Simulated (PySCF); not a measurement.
These 2 structures share the formula C9H14. Method: PBE0-D3(BJ)/def2-SVP geometry optimisation, gas phase (PySCF). One conformer each; no zero-point energy, no entropy. No frequencies were run at this level. Point groups hold within 0.08 Å.

Problem. Order them by energy at this level, lowest first, and give relative energies in kcal/mol.
A. `[CH2:1]=[CH:2][C:3](=[CH2:4])[CH:5]1[CH2:6][CH2:7][CH2:8][CH2:9]1` with C1–C2–C3–C4 -175°, C2–C3–C5–C6 73°, C3–C5–C6–C7 163°, C5–C6–C7–C8 -13°, C6–C7–C8–C9 -14°, C7–C8–C9–C5 36°
B. `[C:1]1=[CH:2][CH2:3][CH2:4][CH2:5][CH2:6][CH2:7][CH2:8][CH:9]=1` with C1–C2–C3–C4 -11°, C2–C3–C4–C5 -80°, C3–C4–C5–C6 66°, C4–C5–C6–C7 68°

Solution. A (0.0), B (12.5).

As drawn, the higher has cumulated double bonds, which the lower lacks.

| SMILES | E (Eh) | E rel (kcal/mol) | dipole (D) | point group | A, B, C (MHz) |
| --- | --- | --- | --- | --- | --- |
| C=CC(=C)C1CCCC1 | -350.68933 | 0.0 | 0.33 | C1 | 2760, 1140, 910.3 |
| C1=CCCCCCCC=1 | -350.66946 | 12.5 | 0.60 | C1 | 2131, 1604, 1056 |

Time and hardware: of two timed runs behind this (PBE0-D3(BJ)/def2-SVP geometry optimisation; inputs of 23 atoms), the shorter needed 98 s of wall time and the longer 2.3 min, on one thread of Arm Neoverse V1 (where recorded). Some hosts were shared with other jobs, which can slow a run.
